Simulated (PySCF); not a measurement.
```xyz
12

B      1.9385     0.0107     0.0005
C      0.7130    -0.7522    -0.5623
B     -0.4082     0.2855    -0.9159
C     -1.7786     0.3511    -0.1756
H      2.2345    -0.0562     1.1549
H      2.5891     0.7102    -0.7149
H      0.3541    -1.5517     0.0866
H      1.0256    -1.1410    -1.5441
H     -0.2020     1.0493    -1.8140
H     -2.5332    -0.0698    -0.8560
H     -1.8281    -0.2153     0.7556
H     -2.1050     1.3793     0.0045
```

Charge 0, multiplicity 1.

### Question
Give the Mulliken and meta-Löwdin atomic charges from ωB97X-D3(BJ)/def2-TZVP // B3LYP-D3(BJ)/def2-TZVP (PySCF).

### Answer

```json
[
 {"atom": "B1", "Mulliken (e)": "-0.04", "meta-Löwdin (e)": "0.05"},
 {"atom": "C2", "Mulliken (e)": "-0.25", "meta-Löwdin (e)": "-0.42"},
 {"atom": "B3", "Mulliken (e)": "0.04", "meta-Löwdin (e)": "0.18"},
 {"atom": "C4", "Mulliken (e)": "-0.40", "meta-Löwdin (e)": "-0.45"},
 {"atom": "H5", "Mulliken (e)": "0.01", "meta-Löwdin (e)": "0.00"},
 {"atom": "H6", "Mulliken (e)": "0.01", "meta-Löwdin (e)": "0.00"},
 {"atom": "H7", "Mulliken (e)": "0.11", "meta-Löwdin (e)": "0.11"},
 {"atom": "H8", "Mulliken (e)": "0.13", "meta-Löwdin (e)": "0.16"},
 {"atom": "H9", "Mulliken (e)": "0.01", "meta-Löwdin (e)": "-0.01"},
 {"atom": "H10", "Mulliken (e)": "0.13", "meta-Löwdin (e)": "0.14"},
 {"atom": "H11", "Mulliken (e)": "0.12", "meta-Löwdin (e)": "0.11"},
 {"atom": "H12", "Mulliken (e)": "0.13", "meta-Löwdin (e)": "0.13"}
]
```
